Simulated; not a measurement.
All-electron atom: Mo III in [Ar] 3d10 4s1.75 4p6 4d4.25 (fractional occupations, a model configuration).

Method: scalar-relativistic Kohn-Sham, PBE, spin-polarised, spherical densities, finite nucleus; open shells are filled with parallel spins first (spin-orbit coupling, left out, can overturn this in heavy ions); Fermi nuclear charge, rms radius 4.4091 fm; computed with a radial shooting solver on a logarithmic mesh with Libxc functionals.

Energy parts (eV):
part                       energy
total                 -110132.856
kinetic                113553.912
electron-nucleus      -264668.072
Hartree                 44330.427
exchange-correlation    -3349.123

Orbitals (lengths in bohr, moments of r in powers of bohr; r(max) is where P^2 peaks):
orbital,occ.,eigenvalue (eV),<1/r>,<r^4>,r(max),<r>
1s up,1,-19841.52,43.55,7.208e-06,0.02287,0.03517
1s down,1,-19841.48,43.55,7.208e-06,0.02287,0.03517
2s up,1,-2819.101,9.804,0.001335,0.1296,0.1537
2s down,1,-2818.563,9.805,0.001335,0.1296,0.1537
2p up,3,-2522.261,9.532,0.0009572,0.1036,0.1340
2p down,3,-2521.851,9.533,0.0009569,0.1036,0.1339
3s up,1,-495.9183,3.366,0.06878,0.3836,0.4289
3s down,1,-495.5969,3.365,0.06866,0.3837,0.4288
3p up,3,-398.6584,3.201,0.07602,0.3771,0.4306
3p down,3,-398.2997,3.201,0.07580,0.3772,0.4305
3d up,5,-240.4683,2.969,0.08359,0.3225,0.4153
3d down,5,-239.9372,2.969,0.08297,0.3227,0.4150
4s up,1,-84.3880,1.231,2.886,0.9899,1.105
4s down,0.75,-81.3311,1.242,2.827,0.9845,1.098
4p up,3,-58.4282,1.093,4.670,1.071,1.227
4p down,3,-55.1202,1.102,4.625,1.064,1.221
4d up,4.25,-22.3611,0.7792,21.35,1.342,1.696
4d down,0,-18.9628,0.7705,24.24,1.334,1.730

The highest occupied level is 4d up at -22.361 eV. The electron density at the nucleus is 9.265e+04 e/bohr^3 (large components only).

The calculation behind this needed 0.16 s on one thread (processor not recorded).
